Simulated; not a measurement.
Cn, 112 electrons, occupied as [Rn] 5f14 6d10 7s2 (a chosen configuration; the ground configuration is not known). All-electron calculation, Dirac Kohn-Sham, LDA (Slater exchange, VWN5 correlation), spin-unpolarised, spherical densities, point nucleus. Program: a radial shooting solver on a logarithmic mesh with Libxc functionals.

Radial electron density D(r) = 4 pi r^2 rho(r):

| r (bohr) | D(r) (e/bohr) |
|---|---|
| 0.0007405 | 59.01 |
| 0.001036 | 81.19 |
| 0.00145 | 108.7 |
| 0.002029 | 140.2 |
| 0.002839 | 171.7 |
| 0.003973 | 196.2 |
| 0.00556 | 205.0 |
| 0.007842 | 193.9 |
| 0.01097 | 174.3 |
| 0.01536 | 172.3 |
| 0.02149 | 201.7 |
| 0.03007 | 227.0 |
| 0.04208 | 204.9 |
| 0.05888 | 190.9 |
| 0.0824 | 228.2 |
| 0.1153 | 198.7 |
| 0.1613 | 161.4 |
| 0.2258 | 177.6 |
| 0.3159 | 102.2 |
| 0.4421 | 74.14 |
| 0.6186 | 63.45 |
| 0.8657 | 33.96 |
| 1.211 | 18.46 |
| 1.709 | 9.290 |
| 2.391 | 3.756 |
| 3.346 | 0.9809 |
| 4.682 | 0.1295 |
| 6.552 | 0.006645 |

D(r) has 5 maxima, at r = 0.00547, 0.0306, 0.0893, 0.210, 0.483 bohr, and minima at 0.0134, 0.0539, 0.154, 0.415 bohr, inside which lie 2.26, 10.53, 30.34, 63.65 electrons.

Cost: the run behind this took 0.35 s (wall time) on one thread (processor not recorded).
